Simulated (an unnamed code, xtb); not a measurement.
**C2H2F2Si: which of two isomers lies lower**

Structure a is `F[Si]1(F)C=C1`, a singlet and structure b is `C=C=[Si](F)F`, a singlet. Both are isolated molecules in the gas phase, relaxed with B3LYP-D3(BJ)/def2-SVP.

a (Å):

| atom | x (Å) | y (Å) | z (Å) |
| --- | --- | --- | --- |
| C | -2.3259 | -1.0851 | -2.1580 |
| C | -2.1743 | -0.9698 | -0.8029 |
| F | -4.9155 | -2.1620 | -1.0858 |
| F | -4.8188 | 0.3584 | -1.3111 |
| Si | -3.8750 | -0.9494 | -1.3053 |
| H | -1.6116 | -1.1862 | -2.9811 |
| H | -1.2951 | -0.9453 | -0.1516 |

b (Å):

```xyz
7

C    -3.6290   -1.2082   -2.7757
C    -3.0309   -1.3120   -1.6033
F    -0.9047   -0.4551    0.1722
F    -3.1558   -0.9856    1.2753
Si   -2.4778   -0.6183   -0.1405
H    -4.0469   -0.2759   -3.1801
H    -3.7365   -2.0935   -3.4214
```

Problem. Estimate E(b) − E(a) at the level CCSD(T)/def2-SVP + ΔMP2/def2-TZVPP.

Solution. Calculated at CCSD(T)/def2-SVP + ΔMP2/def2-TZVPP: E(b) − E(a) = +25.8 kcal/mol, so structure a lies lower.

How the difference moves with the method:

```json
{"level": "GFN2-xTB", "geometry": "GFN2-xTB", "E(b) − E(a) (kcal/mol)": "−6.5", "departure from the last row (kcal/mol)": "−32.3", "job, with rough time for the two": "optimisation"}
{"level": "HF/STO-3G", "geometry": "GFN2-xTB", "E(b) − E(a) (kcal/mol)": "+30.7", "departure from the last row (kcal/mol)": "+5.0", "job, with rough time for the two": "single point, 0.36 s"}
{"level": "r2SCAN-D4/def2-SVP", "geometry": "GFN2-xTB", "E(b) − E(a) (kcal/mol)": "+27.5", "departure from the last row (kcal/mol)": "+1.7", "job, with rough time for the two": "single point, 4.8 s"}
{"level": "B3LYP-D3(BJ)/def2-SVP", "geometry": "B3LYP-D3(BJ)/def2-SVP", "E(b) − E(a) (kcal/mol)": "+25.0", "departure from the last row (kcal/mol)": "−0.8", "job, with rough time for the two": "optimisation, 41 s"}
{"level": "HF/def2-SVP", "geometry": "B3LYP-D3(BJ)/def2-SVP", "E(b) − E(a) (kcal/mol)": "+35.4", "departure from the last row (kcal/mol)": "+9.7", "job, with rough time for the two": "part of the CCSD(T) run"}
{"level": "MP2/def2-SVP", "geometry": "B3LYP-D3(BJ)/def2-SVP", "E(b) − E(a) (kcal/mol)": "+31.6", "departure from the last row (kcal/mol)": "+5.9", "job, with rough time for the two": "part of the CCSD(T) run"}
{"level": "CCSD(T)/def2-SVP", "geometry": "B3LYP-D3(BJ)/def2-SVP", "E(b) − E(a) (kcal/mol)": "+26.4", "departure from the last row (kcal/mol)": "+0.7", "job, with rough time for the two": "single point"}
{"level": "CCSD(T)/def2-SVP + ΔMP2/def2-TZVPP", "geometry": "B3LYP-D3(BJ)/def2-SVP", "E(b) − E(a) (kcal/mol)": "+25.8", "departure from the last row (kcal/mol)": "", "job, with rough time for the two": "single point, 27 s"}
```

As drawn, b has 1 C=Si in place of 2 C–Si. Structure a has a 3-membered ring, b no ring.

GFN2-xTB puts the two in the other order. The largest departure from CCSD(T)/def2-SVP + ΔMP2/def2-TZVPP is that of GFN2-xTB, 32.3 kcal/mol. The last row adds to CCSD(T) the change of the MP2 difference between the two basis sets, here −0.7 kcal/mol.

With harmonic frequencies from B3LYP-D3(BJ)/def2-SVP (ideal gas, rigid rotor, one conformer each, 298.15 K, 1 atm): the zero-point term adds −0.9 kcal/mol; ΔH is +25.4 and ΔG +23.7 kcal/mol.

The correlated steps freeze 9 core orbitals. Run with the unnamed code, xtb 6.7.1; the last row on 1 thread of Arm Neoverse V1 on a shared host.
